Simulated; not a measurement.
Ru2(CO)6Se2 (Ru2C6Se2O6), relaxed as a singlet with RKS r2SCAN-D4/def2-SVP, starting from the GFN2-xTB geometry. Force threshold 0.03 eV/Å.

In the def2 sets Ru takes a core potential; there is no spin–orbit coupling. The restricted singlet is unstable towards broken spin symmetry in Hartree–Fock (as tested in another run); at r2SCAN-D4/def2-SVP this wasn't settled.

Start:

```
atom   x (Å)   y (Å)   z (Å)
 Ru1   0.491  -1.281  -0.322
  C2   1.363  -2.945  -0.720
  O3   1.791  -3.962  -0.994
  C4  -0.529  -1.117  -1.890
  O5  -1.126  -1.053  -2.862
  C6  -0.931  -1.929   0.719
  O7  -1.774  -2.361   1.358
 Ru8   0.231   1.316   0.448
  C9  -1.233   1.033   1.589
 O10  -2.110   0.899   2.308
 C11   0.759   3.050   1.082
 O12   0.974   4.100   1.461
 C13  -0.817   1.840  -1.019
 O14  -1.437   2.198  -1.909
Se15   2.347   0.452  -0.731
Se16   1.999  -0.240   1.482
```

```
step   energy (eV)  largest force component (eV/Å)  SCF passes
   1  -154340.1671                           1.253          25
   2  -154340.2345                           0.335          25
   3  -154340.2523                           0.048          23
   4  -154340.2552                           0.056          23
   5  -154340.2574                           0.052          23
   6  -154340.2578                           0.004          24
```

Force components are those of the run's own axes.

End:

Cartesian coordinates in Å:
```
Ru 0.4942 -1.2912 -0.3273
C 1.3745 -2.9440 -0.7112
O 1.8637 -3.9555 -0.9550
C -0.5278 -1.1637 -1.8961
O -1.1436 -1.0664 -2.8643
C -0.9279 -1.9773 0.6872
O -1.7923 -2.3871 1.3281
Ru 0.2318 1.3268 0.4521
C -1.2369 1.0774 1.5934
O -2.1275 0.9063 2.3031
C 0.7729 3.0495 1.0794
O 1.0546 4.0991 1.4547
C -0.8301 1.8906 -0.9889
O -1.4668 2.2264 -1.8877
Se 2.3039 0.4517 -0.7413
Se 1.9574 -0.2427 1.4737
```

By distances, no bond broke or formed. The bond that changes most is Ru1–Se16, from 2.57 to 2.55 Å (atoms count from 1).

No frequencies were taken in this run, so the end may be a saddle point.

It took 35 s on 2 threads of AMD EPYC 7R13 on a shared host and a share (18 GiB) of an NVIDIA H100 80GB HBM3, peak host memory 0.97 GiB.
